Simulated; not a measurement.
Reactions of C4H10Si, SMILES `C[SiH2]C1CC1`.

Calculated with an electronic-structure code (gas phase, PBE0-D4/def2-TZVP geometries, no zero-point term in ΔE). CCSD(T)/CBS adds triple-zeta CCSD(T) − MP2 to the extrapolated MP2 energy (def2 sets, frozen cores). This one scheme is used for every species. def2 core potentials past Kr. For Te outer-core shells are correlated without core-valence functions, which leaves a few kJ/mol of doubt a bond. Each species was taken in one conformer, which may not be the lowest.

Problem. Order these by ΔE at CCSD(T)/CBS, lowest first. (Best estimate.)
A. `C[SiH2]C1CC1` + `O[Si](O)(F)F` → `CO[Si](O)(F)F` + `[SiH3]C1CC1`
B. `C[SiH2]C1CC1` + `[CH3][AlH][N]=C=O` → `[CH3][Al]([CH3])[N]=C=O` + `[SiH3]C1CC1`
C. `C[SiH2]C1CC1` + `C=C(O)F` → `C=C(F)O[SiH2]C` + `C1CC1`
D. `C[SiH2]C1CC1` + `[SiH3][TeH]` → `C[SiH2][Te][SiH3]` + `C1CC1`
E. `C[SiH2]C1CC1` + PH₃ → `C[SiH2]P` + `C1CC1`
F. `C[SiH2]C1CC1` + `F[SiH3]` → `C[SiH2][SiH2]F` + `C1CC1`
G. `C[SiH2]C1CC1` + `BN[SiH3]` → `BN([SiH3])[SiH2]C` + `C1CC1`

Solution. C (-21.7 kcal/mol), D (-16.1 kcal/mol), G (-10.7 kcal/mol), E (-4.0 kcal/mol), B (-1.1 kcal/mol), F (+3.1 kcal/mol), A (+23.6 kcal/mol).

Largest T1 diagnostic: 0.015, for `[CH3][AlH][N]=C=O`.

Wall-clock times of runs on species here: PBE0-D4/def2-TZVP vibrational analysis (15 runs), 7.5 s to 3.2 min each. They ran on 2 to 4 threads of various AMD EPYC and Arm Neoverse processors (where recorded), plus one NVIDIA H100 GPU for one of the runs. Some shared hosts and GPUs; development build.
